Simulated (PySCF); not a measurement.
Isomers of C3H12OSi2, one GFN2-xTB conformer each. Single-point energies are computed at PBE0/pcSseg-1 (PySCF, gas phase, no added dispersion term), electronic only.

| SMILES | GFN2-xTB relative energy (kcal/mol) |
| --- | --- |
| OCC[SiH2]C[SiH3] | 85.2 |
| C[SiH2]CCO[SiH3] | 41.5 |
| CC(C)[Si@H](O)[SiH3] | 48.9 |
| COCC([SiH3])[SiH3] | 80.4 |
| CC[SiH2]CO[SiH3] | 45.4 |
| C[SiH2][SiH2]CCO | 88.7 |
| OCCC([SiH3])[SiH3] | 80.6 |
| CCC[SiH2]O[SiH3] | 0.0 |

Conformers: `[OH:1][CH2:2][CH2:3][SiH2:4][CH2:5][SiH3:6]` with H–O1–C2–C3 -58°, O1–C2–C3–Si4 69°, C2–C3–Si4–C5 87°, C3–Si4–C5–Si6 -57°; `[CH3:1][SiH2:2][CH2:3][CH2:4][O:5][SiH3:6]` with C1–Si2–C3–C4 -163°, Si2–C3–C4–O5 -40°, C3–C4–O5–Si6 -170°; `[CH3:1][CH:2]([CH3:3])[Si@H:4]([OH:5])[SiH3:6]` with C1–C2–Si4–O5 -51°, C2–Si4–O5–H 51°; `[CH3:1][O:2][CH2:3][CH:4]([SiH3:5])[SiH3:6]` with C1–O2–C3–C4 172°, O2–C3–C4–Si5 -36°; `[CH3:1][CH2:2][SiH2:3][CH2:4][O:5][SiH3:6]` with C1–C2–Si3–C4 179°, C2–Si3–C4–O5 -48°, Si3–C4–O5–Si6 -73°; `[CH3:1][SiH2:2][SiH2:3][CH2:4][CH2:5][OH:6]` with C1–Si2–Si3–C4 -92°, Si2–Si3–C4–C5 56°, Si3–C4–C5–O6 -56°, C4–C5–O6–H -62°; `[OH:1][CH2:2][CH2:3][CH:4]([SiH3:5])[SiH3:6]` with H–O1–C2–C3 -168°, O1–C2–C3–C4 68°, C2–C3–C4–Si5 -50°; `[CH3:1][CH2:2][CH2:3][SiH2:4][O:5][SiH3:6]` with C1–C2–C3–Si4 -64°, C2–C3–Si4–O5 -167°, C3–Si4–O5–Si6 -23°.

What does PBE0/pcSseg-1 give for the same structures?

| SMILES | PBE0/pcSseg-1 E (Eh) | PBE0/pcSseg-1 (kcal/mol) | GFN2-xTB (kcal/mol) | point group |
| --- | --- | --- | --- | --- |
| CCC[SiH2]O[SiH3] | -775.29761 | 0.0 | 0.0 | C1 |
| CC(C)[Si@H](O)[SiH3] | -775.26450 | 20.8 | 48.9 | C1 |
| C[SiH2]CCO[SiH3] | -775.24906 | 30.5 | 41.5 | C1 |
| CC[SiH2]CO[SiH3] | -775.23590 | 38.7 | 45.4 | C1 |
| C[SiH2][SiH2]CCO | -775.22918 | 42.9 | 88.7 | C1 |
| OCC[SiH2]C[SiH3] | -775.22354 | 46.5 | 85.2 | C1 |
| OCCC([SiH3])[SiH3] | -775.20809 | 56.2 | 80.6 | C1 |
| COCC([SiH3])[SiH3] | -775.19733 | 62.9 | 80.4 | C1 |

Both levels put the same isomer lowest; measured from each level's own lowest isomer, the values differ by up to 45.8 kcal/mol (C[SiH2][SiH2]CCO: 88.7 against 42.9). As drawn, the lowest has an Si–O bond, which the highest lacks.

Which frontier levels, dipoles and rotational constants go with these structures?

| SMILES | HOMO (eV, PBE0/pcSseg-1) | LUMO (eV) | dipole (D) | A, B, C (MHz) |
| --- | --- | --- | --- | --- |
| CCC[SiH2]O[SiH3] | -7.99 | 0.31 | 1.01 | 6763, 838.6, 793.0 |
| CC(C)[Si@H](O)[SiH3] | -7.72 | -0.06 | 1.94 | 3205, 1408, 1155 |
| C[SiH2]CCO[SiH3] | -8.03 | 0.38 | 1.30 | 6018, 913.1, 825.7 |
| CC[SiH2]CO[SiH3] | -7.43 | 0.31 | 0.73 | 3832, 1053, 928.1 |
| C[SiH2][SiH2]CCO | -7.79 | 0.15 | 1.79 | 2756, 1587, 1164 |
| OCC[SiH2]C[SiH3] | -7.76 | 0.50 | 2.04 | 2900, 1233, 992.3 |
| OCCC([SiH3])[SiH3] | -7.86 | 0.66 | 2.94 | 3256, 1471, 1094 |
| COCC([SiH3])[SiH3] | -7.71 | 0.67 | 1.97 | 3163, 1352, 1011 |

Run times: 8 timed runs behind this (PBE0/pcSseg-1 NMR shielding; inputs of 18 atoms) took 20 to 90 s of wall time each (median 41 s), on one thread of various Arm Neoverse and Intel Xeon processors (where recorded). Some hosts were shared with other jobs.
